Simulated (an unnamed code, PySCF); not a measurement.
Rh(Cp)(CO)2 (C7H5O2Rh), SMILES [O+]#[C-]->[Rh+]<-[C-]#[O+].c1cc[cH-]c1 (of its parts, which are bonded in the computed structure), neutral, multiplicity 1.

Geometry optimised at B3LYP-D3(BJ)/def2-SVP. The spin state was assumed, not searched. The isomer is the one that the SMILES or the coordinates give; other isomers of the formula were not compared. The def2 effective core potentials stand for the cores of Rh; spin–orbit coupling is left out.

Vertical ionisation energy (IE) and electron affinity (EA) in eV. Rows of orbital energies are one-electron estimates. Where ΔSCF, EOM or ADC give a negative EA the extra electron is unbound and the value depends on the basis.

```json
[
 {"level": "−ε(HOMO), −ε(LUMO), PBE/def2-SVP (PySCF)", "IE": "5.05", "EA": "2.28"},
 {"level": "ΔSCF, CAM-B3LYP/def2-SVPD (unnamed code), final states of multiplicity 2 and 2", "IE": "…", "EA": "…"}
]
```

Question: Some entries are withheld; supply them. (An estimate is asked for; the answer gives what the named calculation found.)

Answer: 
- ΔSCF, CAM-B3LYP/def2-SVPD (unnamed code), final states of multiplicity 2 and 2, IE: 7.78
- ΔSCF, CAM-B3LYP/def2-SVPD (unnamed code), final states of multiplicity 2 and 2, EA: -0.08

Question: What vertical singlet–triplet gap does ΔSCF give with CAM-B3LYP/def2-SVPD (unnamed code)? (Estimate from the structure and the level; the computed values follow.)

Answer: 2.74 eV (triplet above singlet where positive).
